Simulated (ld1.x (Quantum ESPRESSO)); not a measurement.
# Pseudopotential generation for protactinium (Pa): PAW, revPBE, scalar-relativistic.

ld1.x (Quantum ESPRESSO) 7.5 was run on this input:

```
&input
   title='Pa', zed=91., rel=1, dft='REVPBE', iswitch=3,
   config='[Rn] 5f2 6d1 7s2 7p0',
   nld=4, rlderiv=4.70, eminld=-5.0, emaxld=5.0, deld=0.02
 /
 &inputp
   pseudotype=3, lpaw=.true., tm=.true., lloc=-1, rcloc=4.00,
   nlcc=.true., new_core_ps=.true., rcore=1.35,
   which_augfun='PSQ', rmatch_augfun=1.20,
   file_pseudopw='Pa.UPF', file_wfcaegen='ae.wfc', file_wfcncgen='nc.wfc', file_beta='beta', file_chi='chi', file_wfcusgen='us.wfc'
 /
8
6S  1  0   2.00   0.00  1.90  2.05  0.0
7S  2  0   2.00   0.00  1.90  2.05  0.0
6P  2  1   6.00   0.00  2.40  3.00  0.0
7P  3  1   0.00   0.00  2.40  3.00  0.0
6D  3  2   1.00   0.00  3.90  4.35  0.0
6D  3  2   0.00   0.60  3.90  4.35  0.0
5F  4  3   2.00   0.00  1.40  1.75  0.0
5F  4  3   0.00   0.15  1.40  1.75  0.0
 &test
   configts(1)='5f2 6s2 6p6 6d1 7s2 7p0'
 /
```

Command:

```bash
ld1.x < Pa.in > Pa.out
```

Resulting log (shortened: banner, matrices, multipoles, cross overlaps and the repeated all-electron block are left out):

```
Program LD1 v.7.5
     --------------------------- All-electron run ----------------------------

     Pa
     scalar relativistic calculation

     atomic number is 91.00
     dft =REVPBE   lsd =0 sic =0 latt =0  beta=0.20 tr2=1.0E-14
     Exchange-correlation= REVPBE
                           (   1   4   4   4   0   0   0)
     mesh =1291 r(mesh) = 100.90107 a.u. xmin = -7.00 dx = 0.01250
     1 Ry =  13.60569312 eV, c = 137.03599908

     n l     nl                  e(Ry)          e(Ha)          e(eV)
     1 0     1S 1( 2.00)     -8309.5449     -4154.7725   -113057.1185
     2 0     2S 1( 2.00)     -1547.1530      -773.5765    -21050.0883
     2 1     2P 1( 6.00)     -1289.1883      -644.5941    -17540.3003
     3 0     3S 1( 2.00)      -389.1065      -194.5532     -5294.0635
     3 1     3P 1( 6.00)      -317.3320      -158.6660     -4317.5223
     4 0     4S 1( 2.00)       -98.4061       -49.2031     -1338.8836
     4 1     4P 1( 6.00)       -74.9637       -37.4819     -1019.9333
     3 2     3D 1(10.00)      -254.2495      -127.1248     -3459.2411
     5 0     5S 1( 2.00)       -21.6542       -10.8271      -294.6205
     5 1     5P 1( 6.00)       -14.4720        -7.2360      -196.9015
     4 2     4D 1(10.00)       -51.0826       -25.5413      -695.0145
     6 0     6S 1( 2.00)        -3.3546        -1.6773       -45.6415
     5 2     5D 1(10.00)        -6.8422        -3.4211       -93.0934
     4 3     4F 1(14.00)       -25.6393       -12.8196      -348.8401
     6 1     6P 1( 6.00)        -1.6448        -0.8224       -22.3787
     5 3     5F 1( 2.00)        -0.1708        -0.0854        -2.3236
     6 2     6D 1( 1.00)        -0.1708        -0.0854        -2.3235
     7 0     7S 1( 2.00)        -0.3021        -0.1511        -4.1105
     7 1     7P 1( 0.00)        -0.0841        -0.0420        -1.1440

     final scf error:  9.2E-15 reached in  33 iterations

     Etot =  -54412.857735 Ry,  -27206.428868 Ha, -740324.644289 eV

     Ekin =   63789.550166 Ry,   31894.775083 Ha,  867901.044015 eV
     Encl = -137568.287082 Ry,  -68784.143541 Ha,-1871711.897500 eV
     Eh   =   20292.265628 Ry,   10146.132814 Ha,  276090.338899 eV
     Exc  =    -926.386446 Ry,    -463.193223 Ha,  -12604.129704 eV

     normalization and overlap integrals

     s(1S/1S) =  1.000000  <r> =   0.0139  <r2> =    0.0003  r(max) =   0.0082
     s(2S/2S) =  1.000000  <r> =   0.0582  <r2> =    0.0040  r(max) =   0.0492
     s(2P/2P) =  1.000000  <r> =   0.0541  <r2> =    0.0036  r(max) =   0.0419
     s(3S/3S) =  1.000000  <r> =   0.1502  <r2> =    0.0258  r(max) =   0.1390
     s(3P/3P) =  1.000000  <r> =   0.1543  <r2> =    0.0276  r(max) =   0.1407
     s(4S/4S) =  1.000000  <r> =   0.3258  <r2> =    0.1197  r(max) =   0.3093
     s(4P/4P) =  1.000000  <r> =   0.3506  <r2> =    0.1395  r(max) =   0.3293
     s(3D/3D) =  1.000000  <r> =   0.1403  <r2> =    0.0230  r(max) =   0.1152
     s(5S/5S) =  1.000000  <r> =   0.6819  <r2> =    0.5195  r(max) =   0.6467
     s(5P/5P) =  1.000000  <r> =   0.7680  <r2> =    0.6618  r(max) =   0.7147
     s(4D/4D) =  1.000000  <r> =   0.3642  <r2> =    0.1526  r(max) =   0.3334
     s(6S/6S) =  1.000000  <r> =   1.5094  <r2> =    2.5441  r(max) =   1.3863
     s(5D/5D) =  1.000000  <r> =   0.9066  <r2> =    0.9336  r(max) =   0.8201
     s(4F/4F) =  1.000000  <r> =   0.3622  <r2> =    0.1539  r(max) =   0.2906
     s(6P/6P) =  1.000000  <r> =   1.8632  <r2> =    3.9085  r(max) =   1.6514
     s(5F/5F) =  1.000000  <r> =   1.6135  <r2> =    3.3683  r(max) =   1.1070
     s(6D/6D) =  1.000000  <r> =   3.3422  <r2> =   13.4355  r(max) =   2.4636
     s(7S/7S) =  1.000000  <r> =   4.1438  <r2> =   19.4226  r(max) =   3.5846
     s(7P/7P) =  1.000000  <r> =   6.2825  <r2> =   45.5352  r(max) =   5.0236

     ------------------------ End of All-electron run ------------------------

     --------------------- Generating PAW atomic setup --------------------

      Generating local potential from pseudized AE potential:
      Matching radius rcloc =   4.0000

      Local pseudo, rcloc= 4.011 Estimated cut-off energy=     1.50 Ry

      Computing core charge for nlcc:

       r > 1.35 : true rho core
      Core charge pseudized with two Bessel functions
      Integrated core pseudo-charge :  20.14
      Wfc-us  6S rcutus= 2.042  Estimated cut-off energy=    12.74 Ry
      Wfc-us  7S rcutus= 2.042  Estimated cut-off energy=    23.60 Ry
      Wfc-us  6P rcutus= 2.972  Estimated cut-off energy=     9.78 Ry
      Wfc-us  7P rcutus= 2.972  Estimated cut-off energy=    18.04 Ry
      Wfc-us  6D rcutus= 4.324  Estimated cut-off energy=     6.25 Ry
      Wfc-us  6D rcutus= 4.324  Estimated cut-off energy=    11.62 Ry
      Wfc-us  5F rcutus= 1.758  Estimated cut-off energy=    50.81 Ry
      Wfc-us  5F rcutus= 1.758  Estimated cut-off energy=    52.37 Ry

     Required augmentation: PSQ   radius:    1.200000

     Q pseudized with Bessel functions
     Expected ecutrho=     374.8687 due to l1=  3   l2=  3

     Estimated PAW energy = -996.673609 Ryd

     ------------------- End of pseudopotential generation -------------------

     Computing logarithmic derivative in   4.68989
     Computing logarithmic derivative in   4.68989
     Computing the partial wave expansion
     R is outside the sphere for l=    0 j= 0.00
     R is outside the sphere for l=    0 j= 0.00
     R is outside the sphere for l=    1 j= 0.00
     R is outside the sphere for l=    1 j= 0.00
     R is outside the sphere for l=    2 j= 0.00
     R is outside the sphere for l=    2 j= 0.00
     R is outside the sphere for l=    3 j= 0.00
     R is outside the sphere for l=    3 j= 0.00

     ---------------------- Testing the pseudopotential ----------------------

     Pa
     scalar relativistic calculation

     atomic number is 91.00   valence charge is 13.00
     dft = SLA  PW   REVX PBC   lsd =0 sic =0 latt =0  beta=0.20 tr2=1.0E-14
     mesh =1291 r(mesh) = 100.90107 xmin = -7.00 dx = 0.01250

     n l     nl             e AE (Ry)        e PS (Ry)    De AE-PS (Ry)
     4 3     5F   1( 2.00)       -0.17078       -0.17076       -0.00002
     1 0     6S   1( 2.00)       -3.35459       -3.35457       -0.00002
     2 1     6P   1( 6.00)       -1.64480       -1.64479       -0.00001
     3 2     6D   1( 1.00)       -0.17078       -0.17077       -0.00001
     2 0     7S   1( 2.00)       -0.30211       -0.30211       -0.00000
     3 1     7P   1( 0.00)       -0.08408       -0.08408       -0.00000

     eps = 3.2E-17  iter =  6

     Etot =  -54412.857735 Ry,  -27206.428868 Ha, -740324.644289 eV
     Etotps =  -996.673610 Ry,    -498.336805 Ha,  -13560.435276 eV

     Ekin =     177.461294 Ry,      88.730647 Ha,    2414.483913 eV
     Encl =    -319.211188 Ry,    -159.605594 Ha,   -4343.089464 eV
     Ehrt =      71.462797 Ry,      35.731399 Ha,     972.300888 eV
     Ecxc =    -926.386513 Ry,    -463.193257 Ha,  -12604.130614 eV
     (Ecc =     -47.495556 Ry,     -23.747778 Ha,    -646.209956 eV)

     ---------------------- End of pseudopotential test ----------------------
```

Generation and configuration tests took about 2.6 s on one core of a shared server CPU.

Transferability test of the new file with ld1.x, input:

```
&input
   title='Pa', zed=91., rel=1, dft='REVPBE', iswitch=2,
   config='[Rn] 5f2 6d1 7s2 7p0'
 /
 &test
   file_pseudo='Pa.UPF', nconf=8,
   configts(1)='5f2 6s2 6p6 6d1 7s2 7p0',
   configts(2)='5f2 6s2 6p6 6d1 7s1 7p0',
   configts(3)='5f2 6s2 6p6 6d1 7s0 7p0',
   configts(4)='5f2 6s2 6p6 6d0 7s0 7p0',
   configts(5)='5f2 6s2 6p6 6d2 7s0 7p0',
   configts(6)='5f3 6s2 6p6 6d1 7s0 7p0',
   configts(7)='5f2 6s2 6p5 6d1 7s2 7p0',
   configts(8)='5f1 6s2 6p6 6d2 7s1 7p0'
 /
```

```bash
ld1.x < Pa.test.in > Pa.test.out
```

Pseudopotential blocks of its output, shortened (energy terms left out; the distinct warnings before each block abridged to one line each):

```
     ---------------------- Testing the pseudopotential ----------------------

     n l     nl             e AE (Ry)        e PS (Ry)    De AE-PS (Ry)
     4 3     5F   1( 2.00)       -0.17078       -0.17076       -0.00002
     1 0     6S   1( 2.00)       -3.35459       -3.35457       -0.00002
     2 1     6P   1( 6.00)       -1.64480       -1.64479       -0.00001
     3 2     6D   1( 1.00)       -0.17078       -0.17077       -0.00001
     2 0     7S   1( 2.00)       -0.30211       -0.30211       -0.00000
     3 1     7P   1( 0.00)       -0.08408       -0.08408       -0.00000

     eps = 3.3E-17  iter =  6

     Etot =  -54412.857735 Ry,  -27206.428868 Ha, -740324.644289 eV
     Etotps =  -996.673610 Ry,    -498.336805 Ha,  -13560.435276 eV

     ---------------------- End of pseudopotential test ----------------------

          Warning: n=1, l=0 expected 0 nodes, found 1
     ---------------------- Testing the pseudopotential ----------------------

     n l     nl             e AE (Ry)        e PS (Ry)    De AE-PS (Ry)
     4 3     5F   1( 2.00)       -0.60359       -0.60323       -0.00037
     1 0     6S   1( 2.00)       -3.79134       -3.79090       -0.00044
     2 1     6P   1( 6.00)       -2.08169       -2.08137       -0.00032
     3 2     6D   1( 1.00)       -0.56899       -0.56902        0.00004
     2 0     7S   1( 1.00)       -0.66267       -0.66263       -0.00004
     3 1     7P   1( 0.00)       -0.38433       -0.38429       -0.00005

     eps = 2.8E-15  iter = 14

     Etot =  -54412.379074 Ry,  -27206.189537 Ha, -740318.131775 eV
     Etotps =  -996.194708 Ry,    -498.097354 Ha,  -13553.919491 eV
     dEtot_ae =       0.478661 Ry
     dEtot_ps =       0.478901 Ry,   Delta E=      -0.000240 Ry

     ---------------------- End of pseudopotential test ----------------------
```

The test run then stopped with an error in new_paw_hamiltonian: “negative rho”.
